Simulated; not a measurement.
`[CH3][ZnH]` + `[SH][GaH2]` → `[ZnH][S][GaH2]` + CH₄ at 700 K and 1 bar (ligand exchange at a Zn–C bond).

Computed with an electronic-structure code on PBE0-D4/def2-TZVP structures; ΔE is electronic, products minus reactants. CCSD(T)/CBS is the MP2 limit (def2-TZVPP, def2-QZVPP) plus CCSD(T) − MP2 in def2-TZVPP, frozen cores. This one scheme is used for every species. For Ga outer-core shells are correlated without core-valence functions, which leaves a few kJ/mol of doubt a bond. Scalar relativity is left out up to krypton.

| species | CCSD(T)/CBS energy (Eh) | H − E (kJ/mol) | S (J/(mol·K)) |
| --- | --- | --- | --- |
| `[CH3][ZnH]` | -1818.81862 | 151.0 | 315.8 |
| `[SH][GaH2]` | -2323.53734 | 103.2 | 340.5 |
| `[ZnH][S][GaH2]` | -4101.94463 | 116.0 | 421.3 |
| CH₄ | -40.46206 | 145.9 | 224.0 |

H − E and S are ideal-gas, rigid-rotor, harmonic terms from PBE0-D4/def2-TZVP. 1 Eh = 2625.50 kJ/mol, R = 8.31446 J/(mol·K).

Task: By hand: ΔE, ΔH, ΔS and ΔG.

Result: ΔE = (-4101.94463) + (-40.46206) − (-1818.81862) − (-2323.53734) = -0.05073 Eh = -133.2 kJ/mol. Δ(H − E) = 116.0 + 145.9 − 151.0 − 103.2 = 7.7, so ΔH = -125.5 kJ/mol. ΔS = 421.3 + 224.0 − 315.8 − 340.5 = -11.0 J/(mol·K). ΔG = -125.5 − 700 × (-11.0)/1000 = -117.8 kJ/mol.

Task: By hand: the equilibrium constant, and the temperature at which ΔG would vanish if ΔH and ΔS stayed fixed.

Result: log₁₀ K = −ΔG/(RT ln 10) = 8.8. ΔG = 0 at ΔH/ΔS = 11409 K, far beyond where these terms or the molecules hold.

The number of gas molecules stays the same, so ΔS is small and ΔH decides. A doubt of 5 kJ/mol in ΔE shifts log₁₀ K by 0.4 here. These are equilibria of isolated gas molecules and say nothing of rates. Largest T1 diagnostic: 0.015 (customary marks: 0.02 for closed shells, 0.045 for open ones).

Wall times of runs on species here (5 to 6 atoms): PBE0-D4/def2-TZVPP single point (4 runs), 0.25 to 1.5 s each on 2 to 4 threads; CCSD(T)/def2-TZVPP single point (2 runs), 0.55 to 10 s each on 2 threads; PBE0-D4/def2-TZVP relaxation (4 runs), 0.85 to 13 s each on 2 to 4 threads; PBE0-D4/def2-TZVP vibrational analysis (4 runs), 1.7 to 37 s each on 2 to 4 threads. They ran on Arm Neoverse V2 or Intel Xeon 6975P-C (where recorded). Some hosts were shared with other jobs. The program was a development build.
